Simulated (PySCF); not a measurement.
Protons, H atoms and electrons added to or taken from OS(=O)(=O)O. All species are isolated molecules in the gas phase. One relaxed conformer stands for each flexible species; it need not be the lowest. Strings in code marks are SMILES.

The HOMO from two functionals at the same geometries (PBE0-D3(BJ)/def2-TZVP), both in PySCF: PBE-D3(BJ)/def2-TZVP and ωB97X-D3(BJ)/def2-TZVP. 

```tsv
species	ωB97X-D3(BJ)/def2-TZVP (eV)
neutral parent (`O=S(=O)(O)O` (O–S–O–H torsion -162°, O–S–O–H torsion -27°))	-12.17
proton added at O1 (`O=S(O)(O)=[OH+]` (O–S–O–H torsion -40°, O–S–O–H torsion -40°))	-19.00
proton added at O4 (`OS(=O)(=O)[OH2+]` (not the most basic site))	-18.76
```

**Question.** What does PBE-D3(BJ)/def2-TZVP give for each?

**Answer.** 
- neutral parent (`O=S(=O)(O)O` (O–S–O–H torsion -162°, O–S–O–H torsion -27°)): -7.91
- proton added at O1 (`O=S(O)(O)=[OH+]` (O–S–O–H torsion -40°, O–S–O–H torsion -40°)): -14.69
- proton added at O4 (`OS(=O)(=O)[OH2+]` (not the most basic site)): -14.45
Over these rows, drawn at random from the members with no instability flagged (it was tested for open shells, ions and some series alone), PBE minus ωB97X-D3(BJ): mean +4.30 eV, from +4.26 eV to +4.32 eV.
